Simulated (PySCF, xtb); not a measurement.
C2H4BClO2Si, SMILES OB(O)C#C[SiH2]Cl. The values are those of a single conformer.

Harmonic wavenumbers (cm⁻¹) from xtb with GFN2-xTB at its own minimum, in rising order: 7, 53, 76, 141, 211, 290, 327, 465, 480, 484, 490, 548, 552, 567, 587, 701, 769, 855, 914, 964, 1224, 1318, 2255, 2256, 2281, 3658, 3664.

What does PySCF with PBE0-D3(BJ)/def2-SVP give at its own minimum? (The exact figures need the calculation; the answer reports its results.)

13, 51, 102, 141, 301, 315, 357, 491, 536, 551, 556, 584, 610, 669, 727, 858, 877, 943, 1003, 1014, 1346, 1508, 2268, 2271, 2275, 3937, 3941. Paired by order, the mean absolute difference is 79 cm⁻¹ and the zero-point energies are 37.4 and 40.4 kcal/mol.
